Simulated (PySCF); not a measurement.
Electron correlation in Lr(93+) (lawrencium, charge +93)

Starting occupation: [Ne]. Computed with PySCF 2.14 in an even-tempered Gaussian basis (16 s from 24 bohr⁻², ratio 2.6; 14 p from 32 bohr⁻², ratio 2.6; 6 d from 33 bohr⁻², ratio 2.8; 3 f from 660 bohr⁻², ratio 2.8), with X2C-1e with screened-nucleus spin-orbit coupling, Gaussian nucleus. Frozen: 1s2; 8 electrons correlated; the 44 highest virtual spinors left out.

MP2 pair energies summed by pair of shells (mhartree):

| pair | energy | share (%) |
| --- | --- | --- |
| 2p1/2-2p3/2 | -117.42 | 31.3 |
| 2p3/2-2p3/2 | -107.58 | 28.7 |
| 2p3/2-2s1/2 | -61.28 | 16.3 |
| 2p1/2-2s1/2 | -40.00 | 10.7 |
| 2p1/2-2p1/2 | -30.20 | 8.0 |
| 2s1/2-2s1/2 | -18.79 | 5.0 |

Total MP2 correlation energy: -375.26 mhartree.

The virtual space was cut to 52 spinors, which keep -306.97 of the -375.26 mhartree of MP2 correlation.

```
  level  correlation energy (mhartree)
   CCSD                        -307.44
    (T)                          -0.01
CCSD(T)                        -307.45
```

Diagnostics: T1 = 1.0e-05, largest double amplitude 0.001.

Cost of the coupled-cluster step: about 26 core-seconds, for 8 occupied and 52 virtual spinors.

Iterations:

```
Init t2, MP2 energy = -0.306970917109913
CCSD nocc = 8, nmo = 60
Init t2, MP2 energy = -0.306970917109913
Init E_corr(GCCSD) = -0.306970917109913
cycle = 1  E_corr(GCCSD) = -0.307434847595613  dE = -0.000463930486  norm(t1,t2) = 6.61263e-05
cycle = 2  E_corr(GCCSD) = -0.307444639183736  dE = -9.79158812e-06  norm(t1,t2) = 8.65282e-07
cycle = 3  E_corr(GCCSD) = -0.307444722161112  dE = -8.2977376e-08  norm(t1,t2) = 1.57781e-08
cycle = 4  E_corr(GCCSD) = -0.307444722170553  dE = -9.44105905e-12  norm(t1,t2) = 6.66569e-11
GCCSD converged
E(GCCSD) = -23806.56230933635  E_corr = -0.3074447221705532
```

The coupled-cluster values are those of the cut space; adding the MP2 remainder, -68.29 mhartree, estimates the full space.

At this charge the one-electron X2C treatment keeps the bare 1/r₁₂, with no two-electron picture change or Breit term. The effect here is smaller than on the frozen 1s shell.
